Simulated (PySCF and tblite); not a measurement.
The numbers below are computed, except where a source is named.
C7H10F2O, numbered as in [O:1]=[C:2]1[CH2:3][CH2:4][CH:5]([CH:6]([F:7])[F:8])[CH2:9][CH2:10]1.

Geometries GFN2-xTB; weights from PBE0-D3(BJ)/pcSseg-1 energies and GFN2-xTB thermal corrections, with symmetry numbers and mirror pairs. Conformers within 3 kcal/mol (GFN2-xTB free energy) were kept, 6 at most. GIAO shieldings: PBE0/pcSseg-1. Shifts are against TMS (¹H), TMS (¹³C), CFCl3 (¹⁹F) at the same level. Programs: PySCF with density fitting and tblite.

Torsions listed: C4–C5–C6–F7. The 6-ring runs over atoms 2–3–4–5–9–10. Of a mirror pair one member is shown.

| conformer | shape | symmetry | E(GFN2) kcal/mol | E(DFT) kcal/mol |
| --- | --- | --- | --- | --- |
| 1 | 6-ring chair (all substituents equatorial); -62° | C1 (pair) | 0.30 | 0.00 |
| 2 | 6-ring chair (all substituents equatorial); -178° | Cs | 0.00 | 0.04 |
| 3 | 6-ring chair (C6 axial); -62° | C1 (pair) | 1.50 | 0.74 |
| 4 | 6-ring chair (C6 axial); -176° | Cs | 1.07 | 1.23 |
| 5 | 6-ring twist-boat (ring torsions -61, 26, 34, -63, 28, 32°); -63° | C1 (pair) | 1.95 | 2.36 |

Not shown: 1 more, 0.4 % in all.

Question: How much do the weights at 298.15 K and the averaged shift of H6 depend on how the conformers are weighted?

Answer: 
```json
{"weighting": "DFT energy with thermal terms, symmetry and mirror images (full scheme)", "1 (%)": "59", "2 (%)": "30", "3 (%)": "8", "4 (%)": "3", "5 (%)": "1", "δ (ppm)": "6.10", "rms dipole (D)": "2.51"}
{"weighting": "DFT energy with symmetry and mirror images", "1 (%)": "54", "2 (%)": "25", "3 (%)": "16", "4 (%)": "3", "5 (%)": "1", "δ (ppm)": "6.14", "rms dipole (D)": "2.59"}
{"weighting": "bare DFT energy", "1 (%)": "42", "2 (%)": "39", "3 (%)": "12", "4 (%)": "5", "5 (%)": "1", "δ (ppm)": "6.08", "rms dipole (D)": "2.32"}
{"weighting": "GFN2-xTB energy with symmetry and mirror images", "1 (%)": "45", "2 (%)": "38", "3 (%)": "6", "4 (%)": "6", "5 (%)": "3", "δ (ppm)": "6.06", "rms dipole (D)": "2.28"}
{"weighting": "GFN2-xTB free energy", "1 (%)": "45", "2 (%)": "41", "3 (%)": "3", "4 (%)": "5", "5 (%)": "3", "δ (ppm)": "6.03", "rms dipole (D)": "2.21"}
{"weighting": "leading conformer alone", "1 (%)": "100", "2 (%)": "0", "3 (%)": "0", "4 (%)": "0", "5 (%)": "0", "δ (ppm)": "6.20", "rms dipole (D)": "2.98"}
{"weighting": "equal weights", "1 (%)": "17", "2 (%)": "17", "3 (%)": "17", "4 (%)": "17", "5 (%)": "17", "δ (ppm)": "6.17", "rms dipole (D)": "2.27"}
{"weighting": "full scheme, search stopped after three starts", "1 (%)": "0", "2 (%)": "97", "3 (%)": "0", "4 (%)": "0", "5 (%)": "3", "δ (ppm)": "5.77", "rms dipole (D)": "1.02"}
```

The largest departure from the full scheme, 0.32 ppm, comes with: full scheme, search stopped after three starts.

For its torsions the set is small; conformers may be missing.


Conformer gaps in pcSseg-1 on xTB geometries can be 2 kcal/mol off for S=O, P=O and other polar bonds.

Cost: the calculation behind this (20 atoms in its input) took 4 min on one thread of Arm Neoverse V2. The host was shared with other jobs.
